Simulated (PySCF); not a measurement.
**Deuteron quadrupole couplings in `CCP(=S)(CC)C(F)(F)F`**

Compound: C₅H₁₀F₃PS.
SMILES with atom numbers: `[CH3:1][CH2:2][P:3](=[S:4])([CH2:5][CH3:6])[C:7]([F:8])([F:9])[F:10]` (hydrogens: H11, H12, H13 on C1; H14, H15 on C2; H16, H17 on C5; H18, H19, H20 on C6)

Cartesian coordinates in Å at the GFN2-xTB level; atoms count from 1:
```
atom  x, y, z in Å
C1     2.4643   -0.8578   -0.4897
C2     1.7119    0.1767    0.3358
P3     0.0381    0.4639   -0.3959
S4    -0.0487    0.9833   -2.2496
C5    -1.0343   -0.9372    0.1577
C6    -2.4393   -0.7986   -0.4144
C7    -0.5335    1.8391    0.7978
F8    -1.7635    2.2752    0.5268
F9    -0.5351    1.4328    2.0791
F10    0.2959    2.8843    0.7251
H11    2.0034   -1.8399   -0.4012
H12    2.4590   -0.5687   -1.5402
H13    3.4965   -0.9311   -0.1557
H14    2.2337    1.1394    0.3014
H15    1.6116   -0.1328    1.3792
H16   -1.0415   -0.9781    1.2499
H17   -0.5577   -1.8452   -0.2252
H18   -2.3897   -0.6765   -1.4958
H19   -2.9492    0.0677    0.0025
H20   -3.0270   -1.6859   -0.1908
```

Level: PBE0/pcSseg-1 (PySCF, non-relativistic); Q(2H) = 0.00286 b; rigid geometry, the same for H and D, with no vibrational averaging.

Task: Rank these positions by the coupling χzz of a deuteron there, largest first.
A. H17 (methylene hydrogen)
B. H13 (methyl hydrogen)
C. H19 (methyl hydrogen)

Result: B (212 kHz), C (207 kHz), A (201 kHz).

Task: Tabulate Vzz, the asymmetry η and χzz = 234.96 MHz × Q × Vzz for every hydrogen position.

Result: 
```csv
atom,bonded to,bond length (Å),Vzz (au),η,χzz (kHz)
H11,C1,1.088,0.3123,0.04,210
H12,C1,1.090,0.3017,0.03,203
H13,C1,1.087,0.3152,0.03,212
H14,C2,1.095,0.2938,0.03,197
H15,C2,1.093,0.3015,0.02,203
H16,C5,1.093,0.3005,0.02,202
H17,C5,1.095,0.2994,0.03,201
H18,C6,1.089,0.3026,0.04,203
H19,C6,1.088,0.3082,0.05,207
H20,C6,1.088,0.3152,0.03,212
```

Task: How does χzz go with the bond length over the 10 C–H bonds?

Result: A straight-line fit has a slope of -14.2 kHz for each 0.01 Å, with a correlation coefficient of -0.88, over lengths from 1.087 to 1.095 Å. The longer bonds have the smaller couplings here.

Geometry: GFN2-xTB, one conformer, isolated molecule. GFN2-xTB bond lengths can be off by several hundredths of an ångström, more for odd bonds, and the gradients follow them. A larger basis could move these couplings by a tenth or more.

The run behind these numbers computed NMR shieldings as well. Time: 63 s (with the writing of density and orbital grids); peak memory 1.0 GiB. Hardware: one thread, Arm Neoverse V1 (aarch64), shared host with 32 logical CPUs at a one-minute load of 12.
